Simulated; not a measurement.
Consider the ligand exchange at the Si–C bond: `F[SiH2]C1CO1` + `NBO` → `NBO[SiH2]F` + `C1CO1`.

Gas-phase electronic energies from the program, PBE0-D4/def2-TZVP geometries. CCSD(T)/CBS is the MP2 limit (def2-TZVPP, def2-QZVPP) plus CCSD(T) − MP2 in def2-TZVPP, frozen cores. This one scheme is used for every species. Each species was taken in one conformer, which may not be the lowest.

```tsv
species	CCSD(T)/def2-TZVPP energy (Eh)
`F[SiH2]C1CO1`	-543.01352
`NBO`	-157.09191
`NBO[SiH2]F`	-546.60286
`C1CO1`	-153.54831
```

Q: Work out ΔE.

A: ΔE = (-546.60286) + (-153.54831) − (-543.01352) − (-157.09191) = -0.04574 Eh = -28.7 kcal/mol. CCSD(T)/CBS gives -28.6 kcal/mol.

Largest T1 diagnostic among the species: 0.012.

From PBE to PBE0 (25 % exact exchange), in def2-TZVPP and without D4, ΔE moves by −1.7 kcal/mol. In def2-TZVPP, CCSD(T) changes the Hartree–Fock value by +5.1 kcal/mol (the triples alone add +0.8 kcal/mol) and MP2 changes it by +5.0 kcal/mol.

Wall times of runs on species here: CCSD(T)/def2-TZVPP single point (4 runs), 5.5 s to 3 min each. They ran on 2 to 4 threads of Arm Neoverse N1 or Arm Neoverse V1 (where recorded). Some shared hosts; development build.
